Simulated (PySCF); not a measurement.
Job file and geometry (Å, from GFN2-xTB) of an NMR shielding run on `InChI=1S/C3H10AsGeN/c1-4-5-3-6-2/h4H,2-3,5H2,1H3`, GIAO PBE0/pcSseg-1 NMR shielding, non-relativistic, gas phase (PySCF); density fitting, a coarse starting grid and PySCF grid level 2 are the driver's defaults:

```
$ OMP_NUM_THREADS=1 python probes_run.py task.json out

{"job": {"kind": "nmr", "xc": "PBE0", "basis": "pcSseg-1"}, "charge": 0, "multiplicity": 1}
C      2.412291     0.537709    -1.053513
N      1.259658     0.652075    -0.571091
C      1.042696     0.529855     0.825297
Ge    -0.087000    -1.127748     0.938857
As    -1.153071    -1.097209    -1.201171
C     -2.226448     0.523400    -0.832903
H      3.312542     0.400771    -0.446039
H      2.534196     0.584426    -2.125036
H      0.437759     1.376746     1.155249
H      1.966866     0.496354     1.416019
H     -0.880176    -1.057561     2.244905
H      0.884701    -2.269046     1.206733
H     -2.244113    -2.058150    -0.776823
H     -2.716546     0.480870     0.137874
H     -2.987023     0.650195    -1.603135
H     -1.563931     1.386256    -0.863770
```

Problem. Write the output of this run.

Solution. 
```
coarse grid: 60128 points
cycle   1  E = -4486.6346983700  dE = -1.071e+00  |g| = 1.110e+00  |ddm| = 3.722e+00
cycle   2  E = -4486.5905134772  dE =  4.418e-02  |g| = 1.053e+00  |ddm| = 1.089e+00
cycle   3  E = -4486.7044387780  dE = -1.139e-01  |g| = 2.384e-01  |ddm| = 8.053e-01
cycle   4  E = -4486.7144169769  dE = -9.978e-03  |g| = 1.050e-01  |ddm| = 2.222e-01
cycle   5  E = -4486.7165188425  dE = -2.102e-03  |g| = 1.964e-02  |ddm| = 8.028e-02
cycle   6  E = -4486.7166020674  dE = -8.322e-05  |g| = 3.272e-03  |ddm| = 1.931e-02
cycle   7  E = -4486.7166040497  dE = -1.982e-06  |g| = 1.044e-03  |ddm| = 3.887e-03
final grid: 124448 points
cycle   8  E = -4486.7165429080  dE =  3.621e-08  |g| = 1.300e-03  |ddm| = 2.914e-03
cycle   9  E = -4486.7165426218  dE =  2.861e-07  |g| = 1.703e-03  |ddm| = 2.663e-03
cycle  10  E = -4486.7165433190  dE = -6.972e-07  |g| = 1.642e-04  |ddm| = 1.443e-03
cycle  11  E = -4486.7165433255  dE = -6.509e-09  |g| = 3.817e-05  |ddm| = 1.650e-04
cycle  12  E = -4486.7165433258  dE = -3.029e-10  |g| = 1.012e-05  |ddm| = 4.048e-05
converged SCF energy = -4486.7165433258

GIAO shielding tensors (ppm)
atom      isotropic    diamagn.    paramagn.     s11        s22        s33       span
  0 C       34.736     253.113    -218.377    -65.990     55.191    115.006    180.996
  1 N     -139.492     329.801    -469.293   -512.634   -172.919    267.076    779.711
  2 C      134.577     249.737    -115.160    106.384    117.563    179.785     73.401
  3 Ge    1473.802    2755.918   -1282.116   1383.155   1452.284   1585.967    202.812
  4 As    1783.178    2874.727   -1091.549   1619.953   1728.104   2001.478    381.525
  5 C      186.633     248.605     -61.972    178.052    185.852    195.996     17.944
  6 H       24.176      29.874      -5.698     20.535     23.841     28.153      7.618
  7 H       24.705      30.302      -5.597     22.627     23.164     28.324      5.697
  8 H       27.554      31.028      -3.474     24.412     25.388     32.863      8.451
  9 H       28.194      31.389      -3.195     24.497     26.398     33.686      9.189
 10 H       26.990      29.429      -2.439     20.695     21.410     38.863     18.168
 11 H       27.567      29.564      -1.997     21.149     21.958     39.593     18.443
 12 H       28.948      29.679      -0.731     21.988     23.834     41.023     19.036
 13 H       30.177      30.038       0.139     23.477     28.512     38.542     15.065
 14 H       30.672      28.060       2.612     24.449     27.000     40.568     16.119
 15 H       30.446      30.600      -0.154     24.581     29.044     37.712     13.131
```

Relativistic effects, spin–orbit coupling among them, are left out; they matter for As, Ge and for the light atoms bonded to it.

Size and cost of the density-fitted run: 200 basis functions, 67 s wall time on 1 thread of an Arm Neoverse N1, shared host; peak memory 0.85 GiB.
